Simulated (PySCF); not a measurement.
## Gas-phase XPS of Cu(acnac)(C2H2), computed

Compound: Cu(acnac)(C2H2), C7H10CuNO (singlet state).
Cartesian coordinates in Å at the PBE0-D3(BJ)/def2-SVP level; atoms count from 1:
```xyz
20
C7H10CuNO angstrom
Cu    -0.8206   -1.6392   -0.0796
O      1.0597   -1.2091   -0.1162
C      1.4979   -0.0208   -0.0384
C      2.9984    0.1064   -0.0956
C      0.7273    1.1415    0.0933
C     -0.6857    1.2059    0.1465
C     -1.3018    2.5792    0.2322
N     -1.4762    0.1587    0.0920
H      3.3472    1.1436   -0.0135
H      3.4418   -0.4938    0.7138
H      3.3591   -0.3244   -1.0427
H      1.2630    2.0894    0.1513
H     -0.6969    3.2513    0.8563
H     -2.3207    2.5375    0.6447
H     -1.3581    3.0258   -0.7738
H     -2.4588    0.4098    0.1423
C     -1.0343   -3.5743   -0.2355
C     -2.1680   -3.0531   -0.1478
H     -0.2630   -4.3277   -0.3289
H     -3.2479   -2.9924   -0.1012
```

Computed with delta-SCF UKS SCAN, pcX-2 on the ionised atom (unc-x2c-TZVPall on a metal), pcseg-1 elsewhere, spin-free X2C in PySCF. Vertical ΔSCF values, vacuum level as zero.

Q: List the computed XPS lines with their assignment.

A: 
```csv
atom(s),environment,level,binding energy (eV),above the level's lowest (eV),count
C5,carbon bonded to 2 C and H,C 1s,289.03,0.00,1
C4,carbon bonded to C and 3 H,C 1s,290.24,+1.21,1
C17/C18,"carbon bonded to C, Cu and H",C 1s,290.31,+1.28,2
C7,carbon bonded to C and 3 H,C 1s,290.75,+1.72,1
C6,carbon bonded to 2 C and N,C 1s,291.28,+2.25,1
C3,carbon bonded to 2 C and O,C 1s,291.52,+2.49,1
N8,"nitrogen bonded to C, Cu and H",N 1s,403.80,0.00,1
O2,oxygen bonded to C and Cu,O 1s,536.47,0.00,1
```

The listed C 1s values span 2.49 eV, from C5 (bonded to 2 C and H) to C3 (bonded to O and 2 C).

Q: Which photon energy gives electrons from C 1s of C6 a kinetic energy of 20 eV, and what is their de Broglie wavelength?

A: hν = 291.28 + 20 = 311.28 eV, recoil neglected; λ = 12.264 Å/√(E/eV) = 2.74 Å.

Q: Which effective nuclear charge Zeff reproduces each element's mean 1s value in the hydrogen-like formula E = 13.606 eV × Zeff²?

A: C (Z = 6): mean 290.5 eV, Zeff = 4.62, Z − Zeff = 1.38; N (Z = 7): mean 403.8 eV, Zeff = 5.45, Z − Zeff = 1.55; O (Z = 8): mean 536.5 eV, Zeff = 6.28, Z − Zeff = 1.72. Means run over the listed sites, weighted by atom count.

One atom of each set of topologically equivalent atoms was ionised and stands for the set; in this conformer not all members are related by symmetry, and their own values weren't computed. Not every level is listed. The unrestricted hole states depart most from a pure doublet (⟨S²⟩ = 0.75; over 0.85 named) for C 1s of C3 (0.96), which makes this value less certain. No level of copper is listed. Geometry: PBE0-D3(BJ)/def2-SVP; no solvent, vibrations or thermal averaging. Metal 2p energies of this one-determinant scheme are less reliable than its 1s energies.

Time: 1.8 min wall, 4.9 min CPU; peak memory 1.2 GiB. Hardware: 2 threads, Intel Xeon 6975P-C (x86_64) (shared host).
